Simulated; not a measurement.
Calculated with an electronic-structure code (gas phase, PBE0-D4/def2-TZVP geometries, no zero-point term in ΔE). CBS: MP2 limit from def2 TZ/QZ plus the TZ coupled-cluster correction, frozen cores. For As outer-core shells are correlated without core-valence functions, which leaves a few kJ/mol of doubt a bond. Scalar relativity is left out up to krypton. One conformer a species, not always the lowest.

Reaction (ligand exchange at the Si–C bond): `C=C([SiH3])CCl` + `N[AsH2]` → `N[AsH][SiH3]` + `C=CCCl`

| species | CCSD(T)/def2-TZVPP energy (Eh) |
| --- | --- |
| `C=C([SiH3])CCl` | -867.06420 |
| `N[AsH2]` | -2291.52489 |
| `N[AsH][SiH3]` | -2581.78826 |
| `C=CCCl` | -576.81066 |

(1) Work out ΔE.

Largest T1 diagnostic among the species: 0.011.

Answers

(1) ΔE = (-2581.78826) + (-576.81066) − (-867.06420) − (-2291.52489) = -0.00983 Eh = -6.2 kcal/mol. CCSD(T)/CBS gives -6.7 kcal/mol.

The D4 term adds +1.1 kcal/mol with B3LYP and +0.6 kcal/mol with PBE0; it sums over pairs of atoms, weighted by their polarisabilities, and B3LYP, whose exchange is more repulsive, gets the larger term.

B3LYP here is the variant with VWN-RPA as its local correlation; programs differ in this.

Wall-clock times of runs on species here (6 to 12 atoms): PBE0-D4/def2-TZVPP single point (4 runs), 1.3 to 4.3 s each; CCSD(T)/def2-TZVPP single point (4 runs), 14 s to 4 min each. They ran on 2 to 4 threads of various AMD EPYC, Arm Neoverse and Intel Xeon processors. The hosts were shared, and the program was a development build.
